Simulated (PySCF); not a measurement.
## A single-point calculation

[Nd(Cp)H2]− (singlet in the valence; each metal's 4f electrons, 4 of them, lie in its core potential, out of spins and levels). PySCF 2.14.0, RKS BLYP, Nd lcecp-0-SVP with ECP50, C def2-SVP, H def2-SVP; non-relativistic Hamiltonian with scalar-relativistic core potentials where named; density fitting; no spin-orbit coupling. Purpose: level BLYP.

```python
mol = gto.M(atom='''
Nd    -0.00018     0.00131    -0.97609
C      1.16379     0.31046     1.76338
C      0.06305     1.20065     1.75989
C     -1.12512     0.43020     1.76441
C     -0.75855    -0.93488     1.76436
C      0.65639    -1.00892     1.76329
H      2.21887     0.59051     1.76477
H      0.12069     2.29170     1.78484
H     -2.14546     0.81837     1.76849
H     -1.44884    -1.78130     1.78141
H      1.25417    -1.92314     1.78195
H      2.00624     0.00281    -2.22964
H     -2.00496     0.00222    -2.23256''',
    basis={'Nd': 'lcecp-0-SVP', 'C': 'def2-SVP', 'H': 'def2-SVP'},
    ecp={'Nd': 'lcecp-0-SVP'},
    charge=-1, spin=0)
mf = dft.RKS(mol, xc='BLYP')
mf.grids.atom_grid = (75, 302)  # f atoms: unpruned, at least (60, 302)
mf = mf.density_fit()  # fitting sets: Nd AutoAux, C def2-universal-JKFIT, H def2-universal-JKFIT
mf.conv_tol = 1e-08; mf.max_cycle = 55
mf.kernel(dm0)  # dm0: converged density of the relaxed state
mf.nuc_grad_method().kernel()
```

Run from Python with OMP_NUM_THREADS=4; the lines above give its settings. Where DIIS fails, smearing, a level shift and second-order steps follow.
It took 19 s on 4 threads of Intel(R) Xeon(R) Processor @ 2.50GHz (Skylake/Cascade Lake), on a shared host, from an already converged density.

The 4f levels lie in the core potential and are missing. The highest filled level lies above zero, as often for anions with such functionals and bases; it isn't the detachment energy.

Question: What are the Mulliken charges and spins?

Answer: 
```
atom  charge (e)  spin (e)
 Nd1      -0.011     0.000
  C2      -0.005     0.000
  C3      -0.056     0.000
  C4      -0.009     0.000
  C5      -0.035     0.000
  C6      -0.041     0.000
  H7      -0.067     0.000
  H8      -0.078     0.000
  H9      -0.068     0.000
 H10      -0.074     0.000
 H11      -0.075     0.000
 H12      -0.240     0.000
 H13      -0.240     0.000
```
The spin of the 4f electrons in the core isn't counted.

Question: What forces act on the atoms (eV/Å)?

Answer: 
```
Nd   0.00  0.00 -0.22
C    0.53  0.15  0.06
C    0.02  0.53  0.05
C   -0.50  0.19  0.06
C   -0.34 -0.42  0.06
C    0.29 -0.45  0.05
H    0.24  0.06  0.00
H    0.01  0.26  0.01
H   -0.23  0.09  0.01
H   -0.16 -0.20  0.01
H    0.14 -0.21  0.01
H    0.05  0.00 -0.05
H   -0.05  0.00 -0.05
```
Forces carry noise of the integration grid, about 0.01 to 0.03 eV/Å.

The geometry was relaxed with PBE0 (Nd lcecp-0-SVP with ECP50, C def2-SVP, H def2-SVP).

An lcecp potential fixes the number of 4f electrons, so in runs with it no electron can move into or out of that shell; real Nd(II) is rare or takes another configuration.
